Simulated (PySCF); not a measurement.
# Excitation energies in several basis sets

Species: CH3F3SeSi.
SMILES: `FC(F)(F)[Se][SiH3]`

TDDFT with PBE0 (PySCF), vertical singlets, core orbitals frozen in the response, spherical d and f functions. Geometry: PBE0-D3(BJ)/def2-SVP; no solvent, vibrations or thermal averaging. Relativistic effects, spin–orbit coupling among them, are left out although an element past zinc is present.

| basis | functions | diffuse | S1 (eV) | S2 (eV) | S3 (eV) | S4 (eV) | S5 (eV) | LUMO (eV) | α (au) |
| --- | --- | --- | --- | --- | --- | --- | --- | --- | --- |
| 6-31G* | 112 | no | 5.11 | 5.97 | 7.24 | 7.33 | 7.79 | -0.56 | 57.4 |
| def2-SVP | 121 | no | 5.24 | 6.19 | 7.11 | 7.21 | 7.79 | -0.52 | 58.4 |
| def2-SVPD | 178 | yes | 5.00 | 5.85 | 6.73 | 6.90 | 6.94 | -0.91 | 71.8 |
| aug-cc-pVDZ | 182 | yes | 5.01 | 5.78 | 6.50 | 6.78 | 6.83 | -0.89 | 72.2 |
| def2-TZVP | 227 | no | 5.08 | 5.97 | 6.92 | 6.95 | 7.50 | -0.78 | 67.1 |
| def2-TZVPD | 284 | yes | 5.02 | 5.82 | 6.62 | 6.82 | 6.83 | -0.90 | 72.5 |

Task: Compare the sets with the largest diffuse one.

Result: States are compared by their number. Against the largest diffuse basis here (def2-TZVPD, itself not a converged limit), sets without diffuse functions differ by up to 0.21 eV in S1 and 0.97 eV in S5; the smaller diffuse sets differ by up to 0.02 and 0.11 eV. State by state, the largest deviation of a set without diffuse functions is S1 0.21, S2 0.37, S3 0.62, S4 0.51, S5 0.97 eV. The same number needn't mean the same state in each row. Against def2-TZVPD the polarisability deviates by -21% in 6-31G*, -19% in def2-SVP, -1% in def2-SVPD, 0% in aug-cc-pVDZ, -7% in def2-TZVP.

Wall-clock times with 9 atoms in the input: TDDFT PBE0/6-31G*, 14 s; TDDFT PBE0/def2-SVP, 15 s; TDDFT PBE0/aug-cc-pVDZ, 32 s; TDDFT PBE0/def2-TZVP, 43 s; TDDFT PBE0/def2-SVPD, 47 s; TDDFT PBE0/def2-TZVPD, 68 s. They ran on one thread of Arm Neoverse V1. This isn't a like-for-like benchmark. The hosts were shared with other jobs.
